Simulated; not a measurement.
Species: Th XXXVIII. Configuration: [Kr] 4d10 4f7.

Calculated with a radial shooting solver on a logarithmic mesh with Libxc functionals: scalar-relativistic Kohn-Sham, r2SCAN, spin-polarised, spherical densities, finite nucleus; open shells are filled with parallel spins first (spin-orbit coupling, left out, can overturn this in heavy ions); meta-GGA in the generalised Kohn-Sham scheme; Fermi nuclear charge, rms radius 5.7848 fm.

Energy parts (hartree):
part                       energy
total                 -25683.2418
kinetic                30019.6548
electron-nucleus      -62053.3966
Hartree                 6750.1412
exchange-correlation    -399.6412

Orbitals (lengths in bohr, moments of r in powers of bohr; <r^-3> diverges for s and p1/2; r(90%) holds 90 % of the orbital's charge):
\begin{tabular}{lrrrrrr}
orbital & occ. & eigenvalue (hartree) & r(90%) & <r^2> & <r^-3> & <r^4> \\ \hline
1s down & 1 & -4094.539 & 0.0261 & 0.0002786 & - & 2.203e-07 \\
1s up & 1 & -4094.537 & 0.0261 & 0.0002786 & - & 2.203e-07 \\
2s up & 1 & -801.6785 & 0.0924 & 0.004171 & - & 0.00003046 \\
2s down & 1 & -801.6708 & 0.0924 & 0.004171 & - & 0.00003045 \\
2p up & 3 & -679.4244 & 0.0897 & 0.003688 & 43320 & 0.00002715 \\
2p down & 3 & -679.4147 & 0.0897 & 0.003688 & 43320 & 0.00002714 \\
3s up & 1 & -238.7325 & 0.223 & 0.02655 & - & 0.001061 \\
3s down & 1 & -238.2253 & 0.223 & 0.02647 & - & 0.001055 \\
3p up & 3 & -204.4010 & 0.233 & 0.02818 & 10510 & 0.001239 \\
3p down & 3 & -203.8692 & 0.233 & 0.02808 & 10560 & 0.001231 \\
3d up & 5 & -173.6086 & 0.219 & 0.02341 & 1187 & 0.0009498 \\
3d down & 5 & -173.2022 & 0.218 & 0.02330 & 1193 & 0.0009408 \\
4s up & 1 & -94.19914 & 0.456 & 0.1157 & - & 0.01883 \\
4s down & 1 & -93.51128 & 0.457 & 0.1163 & - & 0.01902 \\
4p up & 3 & -82.36961 & 0.487 & 0.1305 & 3036 & 0.02427 \\
4p down & 3 & -81.73366 & 0.488 & 0.1312 & 3002 & 0.02454 \\
4d up & 5 & -70.35283 & 0.504 & 0.1359 & 326.2 & 0.02736 \\
4d down & 5 & -69.70316 & 0.506 & 0.1368 & 321.9 & 0.02777 \\
4f up & 7 & -58.20820 & 0.491 & 0.1214 & 77.45 & 0.02382 \\
4f down & 0 & -57.42863 & 0.494 & 0.1228 & 76.91 & 0.02446 \\
5s up & 0 & -48.50132 & 0.815 & 0.3833 & - & 0.1976 \\
5s down & 0 & -48.11635 & 0.819 & 0.3865 & - & 0.2011 \\
5p up & 0 & -43.71830 & 0.871 & 0.4367 & 1121 & 0.2575 \\
5p down & 0 & -43.35999 & 0.876 & 0.4412 & 1108 & 0.2630 \\
\end{tabular}

The highest occupied level is 4f up at -1583.9 eV. The spin density at the nucleus is -91.9 e/bohr^3 (1s 0.2, 2s -19.7, 3s -320.0, 4s 247.5). The density falls to 0.001 e/bohr^3 at r = 1.03 bohr. Spin moment in Bohr magnetons: 7.

Timing: the calculation behind this needed 0.13 s of wall time on one thread (processor not recorded).
